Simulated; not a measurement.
Reactions of Br2ClHOSi, SMILES `O[Si](Cl)(Br)Br`.

Program: an electronic-structure code. Geometries: PBE0-D4/def2-TZVP. ΔE: electronic, gas phase. CCSD(T)/CBS adds triple-zeta CCSD(T) − MP2 to the extrapolated MP2 energy (def2 sets, frozen cores). This one scheme is used for every species, atoms too. Open shells (•) are unrestricted, without spin–orbit coupling. Spin–orbit coupling would lower the free atoms: a little for Cl. def2 core potentials past Kr. For Br, In, Mo outer-core shells are correlated without core-valence functions, so the limit isn't a true one: a few kJ/mol of doubt a bond, and 10 to 20 or more in all where bonds break to atoms. Scalar relativity is left out up to krypton. Each species was taken in one conformer, which may not be the lowest.

Q: Order these by ΔE at CCSD(T)/CBS, lowest first. (An estimate is asked.)
A. `O[Si](Cl)(Br)Br` → `ClBr` + `O[Si]Br`
B. `O[Si](Cl)(Br)Br` + `C[N]=[Mo]([OH])([F])([Cl])[Cl]` → `O[Si](O)(Br)Br` + `C[N]=[Mo]([F])([Cl])([Cl])[Cl]`
C. `O[Si](Cl)(Br)Br` + HBr → `Cl[Si](Br)(Br)Br` + H₂O
D. `O[Si](Cl)(Br)Br` + SiH₄ → `O[Si]([SiH3])(Cl)Br` + HBr
E. `O[Si](Cl)(Br)Br` → Cl• + `O[Si](Br)Br`•
F. `O[Si](Cl)(Br)Br` + `[F][InH][Cl]` → `O[Si](F)(Br)Br` + `[Cl][InH][Cl]`
G. `O[Si](Cl)(Br)Br` + H–F → `F[Si](Cl)(Br)Br` + H₂O
H. `O[Si](Cl)(Br)Br` → Br₂ + `O[Si]Cl`

A: F (-25.2 kcal/mol), B (-13.5 kcal/mol), G (-7.6 kcal/mol), C (+3.8 kcal/mol), D (+20.6 kcal/mol), H (+99.1 kcal/mol), A (+108.4 kcal/mol), E (+112.7 kcal/mol).

Largest T1 diagnostic: 0.021, for `C[N]=[Mo]([F])([Cl])([Cl])[Cl]`.

Wall times of runs on species here (2 to 11 atoms): PBE0-D4/def2-TZVP relaxation (19 runs), 0.76 s to 1.7 min each on 2 to 4 threads, plus one NVIDIA H100 GPU for 3 of the runs; PBE0-D4/def2-TZVP vibrational analysis (19 runs), 0.8 s to 4.7 min each on 2 to 4 threads, plus one NVIDIA H100 GPU for 3 of the runs. They ran on various AMD EPYC and Arm Neoverse processors (where recorded). Some hosts and some GPUs were shared with other jobs. The program was a development build.
